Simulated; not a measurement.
Cost and result for the atomization energy of C2H5GeNO (`C=[N][GeH]1[CH2][O]1`) (10 atoms, 10 bonds).

```xyz
10

C    -0.269    1.651   -1.097
N    -0.649    1.496    0.097
Ge   -0.627   -0.205    0.810
C     0.890   -1.331    0.651
O    -0.093   -1.491   -0.379
H    -0.262    2.660   -1.524
H     0.060    0.839   -1.760
H    -1.900   -0.536    1.574
H     1.833   -0.891    0.324
H     1.016   -2.193    1.306
```

The species carries charge 0 and has multiplicity 1. Correlated methods include outer-core shells of Ge, which these sets cover unevenly. Scalar relativity is left out up to krypton. All single points use the PBE0-D4/def2-TZVP geometry. It is one conformer, not always the lowest. Program: an electronic-structure code. All runs use 4 threads of an Intel Xeon Platinum 8488C on a shared host. Times are those of one run each, without the atoms' runs, and a repeat can differ threefold. Electronic energies, without spin–orbit coupling; frozen cores. CCSD(T)/CBS adds CCSD(T) − MP2 in def2-TZVPP to the MP2 limit, and its time is that of the two runs behind it. T1 = 0.015. With those shells the extrapolation isn't a true limit. B3LYP takes the VWN-RPA correlation (the form of Gaussian; ORCA's B3LYP/G).

CCSD(T)/CBS is a level of theory with its own doubt, some kJ/mol a heavy atom from the limit and from the frozen cores, so smaller differences don't rank the functionals.

```tsv
level	functions	wall time	atomization (kJ/mol)	difference from CCSD(T)/CBS	per bond
PBE-D4/def2-TZVPP (with forces)	242	1.6 s	3768.1	118.9	11.9
PBE0-D4/def2-TZVPP	242	2 s	3648.1	-1.1	-0.1
r2SCAN-D4/def2-TZVPP (with forces)	242	2.6 s	3651.8	2.6	0.3
B3LYP-D4/def2-TZVPP (with forces)	242	3.1 s	3637.3	-11.9	-1.2
B2PLYP/def2-TZVPP	242	4 s	3604.8	-44.4	-4.4
ωB97X-V/def2-TZVPP	242	4.8 s	3656.9	7.7	0.8
ωB97M-V/def2-TZVPP (with forces)	242	6.5 s	3641.1	-8.1	-0.8
MP2/def2-QZVPP	467	18 s	3686.6	37.4	3.7
CCSD(T)/def2-TZVPP	242	110 s	3543.6	-105.6	-10.6
CCSD(T)/CBS(def2)	–	2.1 min	3649.2	0.0	0.0
```

In def2-TZVPP, CCSD(T) changes the Hartree–Fock value by +1144.4 kJ/mol (the triples alone add +82.8 kJ/mol) and MP2 changes it by +1224.9 kJ/mol; breaking electron pairs costs correlation energy, which Hartree–Fock lacks. The D4 term adds +32.6 kJ/mol with B3LYP and +17.1 kJ/mol with PBE0; it sums over pairs of atoms, weighted by their polarisabilities, and B3LYP, whose exchange is more repulsive, gets the larger term. From PBE to PBE0 (25 % exact exchange), in def2-TZVPP and without D4, the atomization energy moves by −116.8 kJ/mol: exact exchange takes away binding that semilocal exchange gives to molecules.

For some Ge, Se and Sn compounds the MP2-based and the directly extrapolated limit differ by 10 to 25 kJ/mol.
